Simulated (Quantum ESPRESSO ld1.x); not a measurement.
Results of a calculation; reference values are marked as such.
The protactinium ion Pa+, 90 electrons, occupied as [Rn] 5f2 7s2. Code: ld1.x of Quantum ESPRESSO 7.5. Model: scalar-relativistic Kohn-Sham, LDA (Slater exchange, VWN5 correlation), spin-polarised, spherical densities, point nucleus; open shells are filled with parallel spins first.

Radial electron density D(r) = 4 pi r^2 rho(r):

r (bohr),D(r) (e/bohr),spin D(r)
0.001677,40.10,-9.00e-07
0.001952,47.81,-0.00000130
0.002291,57.00,-0.00000170
0.002688,67.23,-0.00000230
0.003155,78.29,-0.00000320
0.003702,89.82,-0.00000460
0.00431,100.7,-0.00000670
0.005058,111.5,-0.00000990
0.005935,120.6,-0.0000150
0.006965,127.3,-0.0000229
0.008108,130.6,-0.0000342
0.009515,130.5,-0.0000522
0.01117,127.2,-0.0000788
0.0131,121.8,-0.000118
0.01538,116.8,-0.000173
0.0179,115.1,-0.000246
0.02101,119.2,-0.000350
0.02465,130.5,-0.000493
0.02893,147.6,-0.000688
0.03395,165.3,-0.000951
0.03952,176.5,-0.00126
0.04638,176.8,-0.00158
0.05443,165.2,-0.00157
0.06387,149.3,-0.000342
0.07496,140.9,0.00407
0.08726,146.6,0.0144
0.1024,162.1,0.0368
0.1202,171.0,0.0764
0.141,159.2,0.136
0.1655,130.9,0.210
0.1927,108.1,0.278
0.2261,105.1,0.320
0.2653,117.4,0.303
0.3113,121.3,0.216
0.3654,103.2,0.0918
0.4253,74.55,0.00364
0.4991,50.76,0.0281
0.5858,40.66,0.232
0.6874,37.18,0.598
0.8067,31.81,1.02
0.9391,24.19,1.34
1.102,16.97,1.49
1.293,12.45,1.41
1.518,9.649,1.17
1.767,7.285,0.863
2.073,4.860,0.561
2.433,2.944,0.329
2.855,1.778,0.176
3.351,1.157,0.0832
3.901,0.7842,0.0330
4.577,0.4660,0.00709
5.372,0.2227,-0.00143
6.304,0.08014,-0.00198
7.397,0.02071,-0.000862
8.612,0.004054,-0.000233
10.11,0.0004845,-0.0000362

D(r) has 4 maxima, at r = 0.00878, 0.0428, 0.120, 0.297 bohr, and minima at 0.0176, 0.0762, 0.212 bohr, inside which lie 1.85, 10.88, 30.07 electrons.

The calculation behind this took 0.98 s of wall time on one thread (processor not recorded).
